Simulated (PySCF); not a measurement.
H4O4Si, SMILES O[Si](O)(O)O. Heavy atoms are numbered as in [OH:1][Si:2]([OH:3])([OH:4])[OH:5]. Hydrogens are named by the atom that carries them.

Geometry optimised at PBE-D3(BJ)/def2-SVP. The isomer is the one that the SMILES or the coordinates give; other isomers of the formula were not compared. Other conformers were not sampled.

Level of theory: PBE/def2-TZVP run with PySCF.

Atomic charges (e), one atom of each kind:

```csv
atom,meta-Löwdin,Mulliken,IAO
O1 (OH),-0.74,-0.48,…
Si2,1.53,0.64,…
H on O1,0.36,0.32,…
```

Complete the blanks. (The exact figures need the calculation; the answer reports its results.)


- O1 (OH), IAO: -0.78
- Si2, IAO: 1.64
- H on O1, IAO: 0.37

Computed Mayer and Wiberg (Löwdin basis) orders of the bonds:
| bond | Mayer | Wiberg |
|---|---|---|
| O1–Si2 | 1.23 | 1.65 |
| Si2–O3 | 1.23 | 1.65 |
| Si2–O4 | 1.23 | 1.65 |
| Si2–O5 | 1.23 | 1.65 |
